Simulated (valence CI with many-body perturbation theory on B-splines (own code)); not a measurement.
## Level structure of Cm83+

Calculated by configuration interaction combined with many-body perturbation theory (CI+MBPT): three valence electrons over a frozen Dirac-Fock core [Ne], a basis of 11 s, 11 p, 10 d, 8 f, 5 g, 2 h functions for each j, with the one-electron correlation potential Σ1 (screened to all orders), the two-electron term Σ2, the three-electron term Σ3, Breit, model QED; selected single and double excitations, second order for the rest, scaled by the run's own slope (own B-spline code, finite nucleus).

No measured spectrum was set against this ion. As an estimate, large intervals hold to a few tenths of a per cent, small ones and those within an open d or f shell to about a per cent.

Levels 91 to 135 of 157, with energies above the lowest level, (3s^2 3p1/2) J=1/2. "Leading %" is the weight of the configuration and term that name the level; weights of strongly mixed levels are sums over their largest components and can fall short, so below about 35 % the name and the second component can differ from the true leading terms, or belong to a minority configuration. In the jj column 3d3/2^4 stands for four electrons in 3d with j = 3/2. Lifetimes count E1, E2, E3, M1 and M2 decay at the calculated energies, and are blank where another channel may lead or the interval is too uncertain; long ones can be off by a factor of two.

```
No.  Configuration  Term     J  E (Ry)  Leading %  Second component  Lifetime      g                 Leading jj
 91         3p2 3d    2F   5/2  350.55         28    28 % 3p2 3d 4D   15.4 fs  1.131       3p3/2^2 3d3/2 (99 %)
 92         3p2 3d    2F   7/2  350.67         41    29 % 3p2 3d 2G   15.9 fs  1.081      3p3/2^2 3d3/2 (100 %)
 93         3p2 3d    4P   1/2  350.67         51    23 % 3p2 3d 2P   15.0 fs  1.760      3p3/2^2 3d3/2 (100 %)
 94         3p2 3d    2D   3/2  352.83         70    13 % 3p2 3d 4D   15.6 fs  0.823       3p3/2^2 3d3/2 (99 %)
 95         3p2 3d    2F   7/2  368.45         50    40 % 3p2 3d 4D   21.3 fs  1.229      3p3/2^2 3d5/2 (100 %)
 96         3p2 3d    4F   9/2  368.48         65    35 % 3p2 3d 2G   21.8 fs  1.233      3p3/2^2 3d5/2 (100 %)
 97         3p2 3d    2P   1/2  369.80         63    23 % 3p2 3d 2S   20.4 fs  1.082      3p3/2^2 3d5/2 (100 %)
 98         3p 3d2   4F°   3/2  371.19         30   27 % 3p 3d2 4D°   16.5 fs  0.885      3p3/2 3d3/2^2 (100 %)
 99         3p2 3d    2D   5/2  371.66         74    18 % 3p2 3d 4D   21.2 fs  1.188      3p3/2^2 3d5/2 (100 %)
100         3p 3d2   4F°   5/2  371.91         32   20 % 3p 3d2 2F°   17.0 fs  0.966       3p3/2 3d3/2^2 (99 %)
101         3p 3d2   2G°   7/2  371.93         35   27 % 3p 3d2 2F°   17.5 fs  1.013       3p3/2 3d3/2^2 (99 %)
102         3p 3d2   4D°   1/2  372.02         70   26 % 3p 3d2 2P°   16.4 fs  0.227      3p3/2 3d3/2^2 (100 %)
103         3p2 3d    2P   3/2  372.53         46    25 % 3p2 3d 2D   20.1 fs  1.192       3p3/2^2 3d5/2 (99 %)
104         3p2 3d    2D   5/2  372.90         52    22 % 3p2 3d 4P   20.4 fs  1.187       3p3/2^2 3d5/2 (99 %)
105         3p 3d2   2P°   3/2  374.77         38   18 % 3p 3d2 4P°   16.6 fs  1.318       3p3/2 3d3/2^2 (99 %)
106         3p 3d2   4G°   9/2  389.35         60   21 % 3p 3d2 2G°   25.1 fs  1.153  3p3/2 3d3/2 3d5/2 (100 %)
107         3p 3d2   4F°   7/2  389.95         33   23 % 3p 3d2 4D°   24.1 fs  1.190  3p3/2 3d3/2 3d5/2 (100 %)
108         3p 3d2   2H°  11/2  391.09         72   28 % 3p 3d2 4G°   26.8 fs  1.117   3p3/2 3d3/2 3d5/2 (99 %)
109         3p 3d2   4P°   5/2  391.27         48   29 % 3p 3d2 4D°   23.7 fs  1.359  3p3/2 3d3/2 3d5/2 (100 %)
110         3p 3d2   4D°   3/2  391.33         45   37 % 3p 3d2 2D°   23.2 fs  1.075  3p3/2 3d3/2 3d5/2 (100 %)
111         3p 3d2   2S°   1/2  391.36         41   26 % 3p 3d2 4P°   23.0 fs  1.594  3p3/2 3d3/2 3d5/2 (100 %)
112         3p 3d2   4D°   5/2  391.36         48   30 % 3p 3d2 2F°   23.7 fs  1.108  3p3/2 3d3/2 3d5/2 (100 %)
113         3p 3d2   2G°   7/2  391.88         41   21 % 3p 3d2 4D°   24.6 fs  1.080  3p3/2 3d3/2 3d5/2 (100 %)
114         3p 3d2   2G°   7/2  393.09         39   23 % 3p 3d2 4F°   23.8 fs  1.104   3p3/2 3d3/2 3d5/2 (99 %)
115         3p 3d2   2D°   5/2  393.21         48   18 % 3p 3d2 4D°   23.3 fs  1.164   3p3/2 3d3/2 3d5/2 (99 %)
116         3p 3d2   2G°   9/2  393.60         71   18 % 3p 3d2 2H°   24.7 fs  1.064  3p3/2 3d3/2 3d5/2 (100 %)
117         3p 3d2   2P°   3/2  393.64         35   27 % 3p 3d2 4S°   22.7 fs  1.294   3p3/2 3d3/2 3d5/2 (99 %)
118            3d3    2D   3/2  394.41         43       38 % 3d3 4F   18.1 fs  0.748            3d3/2^3 (100 %)
119         3p 3d2   2D°   3/2  394.60         55   16 % 3p 3d2 4P°   23.3 fs  1.059   3p3/2 3d3/2 3d5/2 (99 %)
120         3p 3d2   2F°   5/2  395.12         71   18 % 3p 3d2 2D°   23.4 fs  0.932  3p3/2 3d3/2 3d5/2 (100 %)
121         3p 3d2   2P°   1/2  395.57         74   12 % 3p 3d2 4D°   23.1 fs  0.666   3p3/2 3d3/2 3d5/2 (99 %)
122         3p 3d2   4G°  11/2  409.15         72   28 % 3p 3d2 2H°   44.8 fs  1.200       3p3/2 3d5/2^2 (99 %)
123         3p 3d2   2D°   5/2  410.41         51   20 % 3p 3d2 4P°   40.9 fs  1.202      3p3/2 3d5/2^2 (100 %)
124         3p 3d2   2F°   7/2  410.60         50   41 % 3p 3d2 4D°   42.3 fs  1.217      3p3/2 3d5/2^2 (100 %)
125         3p 3d2   4F°   9/2  410.92         54   41 % 3p 3d2 2G°   40.9 fs  1.198      3p3/2 3d5/2^2 (100 %)
126         3p 3d2   2P°   1/2  412.50         65   22 % 3p 3d2 2S°   38.6 fs  0.976      3p3/2 3d5/2^2 (100 %)
127            3d3    4F   5/2  413.26         78       20 % 3d3 2D   26.6 fs  1.047      3d3/2^2 3d5/2 (100 %)
128            3d3    4P   3/2  413.95         38       35 % 3d3 4F   26.2 fs  1.134      3d3/2^2 3d5/2 (100 %)
129         3p 3d2   2F°   7/2  413.95         51   21 % 3p 3d2 4D°   38.3 fs  1.167       3p3/2 3d5/2^2 (99 %)
130            3d3    2H   9/2  414.06         51       40 % 3d3 2G   28.4 fs  1.006      3d3/2^2 3d5/2 (100 %)
131            3d3    2G   7/2  414.28         51       25 % 3d3 2F   27.5 fs  1.013      3d3/2^2 3d5/2 (100 %)
132         3p 3d2   2D°   5/2  414.32         60   15 % 3p 3d2 2F°   37.6 fs  1.146      3p3/2 3d5/2^2 (100 %)
133         3p 3d2   2P°   3/2  414.35         66   10 % 3p 3d2 2D°   40.1 fs  1.265      3p3/2 3d5/2^2 (100 %)
134            3d3    4P   1/2  414.57         55       45 % 3d3 2P   25.9 fs  1.748      3d3/2^2 3d5/2 (100 %)
135         3p 3d2   2P°   3/2  415.71         50   29 % 3p 3d2 2D°   37.5 fs  1.246       3p3/2 3d5/2^2 (99 %)
```

Where two levels of one J and parity lie close, their mixing, g and order are uncertain.

Time and hardware: the run behind this took 1.7 min of wall time on one thread of Arm Neoverse N1. The host was shared with other jobs.
